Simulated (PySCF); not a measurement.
Compound: C6H4F2.
Bonds: F1–C2, C2–C3 (aromatic), C3–C4 (aromatic), C4–C5 (aromatic), C5–C6 (aromatic), C6–C7 (aromatic), C7–F8, C2–C7 (aromatic). Hydrogens: H9 on C3; H10 on C4; H11 on C5; H12 on C6.

The same species was optimised twice, with GFN2-xTB and with PBE0-D3(BJ)/def2-SVP (PySCF), and the same property calculations (PySCF, gas phase) were run on both structures.

```tsv
coordinate	GFN2-xTB	PBE0-D3(BJ)/def2-SVP	change
C7–F8 (Å)	1.344	1.327	-0.017
F1–C2 (Å)	1.344	1.328	-0.016
C3–C4 (Å)	1.384	1.395	+0.011
C5–C6 (Å)	1.384	1.395	+0.011
C4–C5 (Å)	1.385	1.393	+0.008
C2–C7 (Å)	1.389	1.396	+0.007
C6–C7 (Å)	1.383	1.388	+0.005
C2–C3 (Å)	1.383	1.388	+0.005
C2–C7–F8 (°)	120.2	119.1	-1.1
C6–C7–F8 (°)	119.5	120.6	+1.1
F1–C2–C3 (°)	119.6	120.7	+1.1
F1–C2–C7 (°)	120.2	119.2	-1.0
C4–C5–C6 (°)	120.3	120.1	-0.2
C2–C3–C4 (°)	119.4	119.7	+0.3
C5–C6–C7 (°)	119.4	119.7	+0.3
C3–C4–C5 (°)	120.3	120.1	-0.2
```

Rotational constants: A = 3234, B = 2247, C = 1326 MHz (GFN2-xTB) against A = 3271, B = 2231, C = 1326 MHz (PBE0-D3(BJ)/def2-SVP). Point groups within 0.08 Å: C2v and C2v.

On the GFN2-xTB structure: HOMO (eV) -7.42 [PBE0/pcSseg-1]; LUMO (eV) -0.67 [PBE0/pcSseg-1]; dipole (D) 2.59 [PBE0/pcSseg-1]; GIAO shielding of F1/F8 (mean) (ppm) 314.3 [PBE0/pcSseg-1]; GIAO shielding of C2/C7 (mean) (ppm) 26.2 [PBE0/pcSseg-1]; GIAO shielding of C3/C6 (mean) (ppm) 62.4 [PBE0/pcSseg-1]; GIAO shielding of C4/C5 (mean) (ppm) 57.2 [PBE0/pcSseg-1].

Problem. What do these properties become on the PBE0-D3(BJ)/def2-SVP structure?

Solution. 
```tsv
property	level	on GFN2-xTB	on PBE0-D3(BJ)/def2-SVP	change
HOMO (eV)	PBE0/pcSseg-1	-7.42	-7.33	+0.09
LUMO (eV)	PBE0/pcSseg-1	-0.67	-0.65	+0.02
dipole (D)	PBE0/pcSseg-1	2.59	2.41	-0.18
energy, GFN2-xTB geometry as zero (kcal/mol)	PBE0/pcSseg-1	0.0	-0.2	-0.2
GIAO shielding of F1/F8 (mean) (ppm)	PBE0/pcSseg-1	314.3	316.6	+2.3
GIAO shielding of C2/C7 (mean) (ppm)	PBE0/pcSseg-1	26.2	25.9	-0.3
GIAO shielding of C3/C6 (mean) (ppm)	PBE0/pcSseg-1	62.4	61.4	-1.0
GIAO shielding of C4/C5 (mean) (ppm)	PBE0/pcSseg-1	57.2	55.2	-2.0
```

The heavy atoms differ by 0.015 Å rms after alignment. Among bonds between heavy atoms F1–C2 and C7–F8 change most and about equally (-0.017 to -0.016 Å). Changes are differences of the printed values. Neither structure is proved a minimum here.

Wall times with 12 atoms in the input: PBE0/pcSseg-1 NMR shielding (2 runs), 15 to 16 s each; PBE0-D3(BJ)/def2-SVP geometry optimisation, 52 s. They ran on one thread (processor not recorded). The times give a sense of scale, and aren't a controlled comparison.
